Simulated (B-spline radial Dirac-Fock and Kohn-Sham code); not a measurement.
Scattering functions of U

System: the U atom, [Rn] 5f4 7s2 (an excited configuration).

Level of theory: relativistic Hartree-Fock (Dirac-Fock) wave functions, averaged over the configuration; a radial B-spline solver. f₀ is the Fourier transform of the spherical electron density, S the Waller-Hartree incoherent function, and s = sin θ/λ.

```csv
s (Å⁻¹),f₀,S
0,92.000,0.000
0.05,90.206,2.311
0.1,86.270,5.916
0.15,81.824,9.260
0.2,77.289,12.345
0.25,72.845,15.199
0.3,68.666,17.932
0.35,64.846,20.515
0.4,61.388,22.890
0.45,58.246,25.068
0.5,55.368,27.104
0.6,50.229,30.933
0.7,45.758,34.513
0.8,41.858,37.839
0.9,38.456,40.906
1,35.467,43.702
1.1,32.805,46.205
1.2,30.401,48.426
1.4,26.195,52.200
1.6,22.693,55.420
1.8,19.876,58.325
2,17.706,61.006
2.5,14.337,66.873
3,12.291,71.474
3.5,10.491,74.870
4,8.817,77.405
5,6.373,81.020
6,5.134,83.532
```

f₀ starts at the number of electrons, 92, and has fallen to half at s ≈ 0.69 Å⁻¹. The sum of ⟨r²⟩ over the electrons is 107.6 bohr². It fixes the forward electron scattering factor, f_e(0) = (a₀/3)Σ⟨r²⟩ = 18.981 Å.

Values without a named source are computed, but for edge energies of neutral atoms, which are taken from tables.
